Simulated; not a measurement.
Gas-phase electronic energies from the program, PBE0-D4/def2-TZVP geometries. CCSD(T)/CBS adds triple-zeta CCSD(T) − MP2 to the extrapolated MP2 energy (def2 sets, frozen cores). DFT in def2-TZVPP. For Se outer-core shells are correlated without core-valence functions, which leaves a few kJ/mol of doubt a bond. Scalar relativity is left out up to krypton. Each species was taken in one conformer, which may not be the lowest.

Reaction (substitution at a C–N bond): `CNC(C)=S` + H₂Se → `CC(=S)[SeH]` + CH₃NH₂

Task: Is it downhill or uphill in electronic energy at CCSD(T)/CBS, and by how much? (An estimate is asked.)

Result: Computed: Uphill: ΔE = +11.3 kcal/mol.

Task: What do these levels give: PBE-D4, r2SCAN-D4, PBE0-D4, HF/def2-TZVPP, MP2/def2-QZVPP, HF/CBS(def2)? (Best estimate.)

Result: the program gave: PBE-D4 12.4, r2SCAN-D4 13.6, PBE0-D4 13.9, HF/def2-TZVPP 16.3, MP2/def2-QZVPP 10.1, HF/CBS(def2) 16.3 kcal/mol.

Largest T1 diagnostic among the species: 0.015.

From PBE to PBE0 (25 % exact exchange), in def2-TZVPP and without D4, ΔE moves by +1.6 kcal/mol. In def2-TZVPP, CCSD(T) changes the Hartree–Fock value by −4.9 kcal/mol (the triples alone add −0.7 kcal/mol) and MP2 changes it by −6.1 kcal/mol.

Wall times of runs on species here (3 to 12 atoms): PBE-D4/def2-TZVPP single point (4 runs), 0.8 to 2.6 s each; CCSD(T)/def2-TZVPP single point (4 runs), 1.4 s to 3.3 min each. They ran on 2 to 4 threads of various AMD EPYC and Arm Neoverse processors (where recorded). Some hosts were shared with other jobs. The program was a development build.
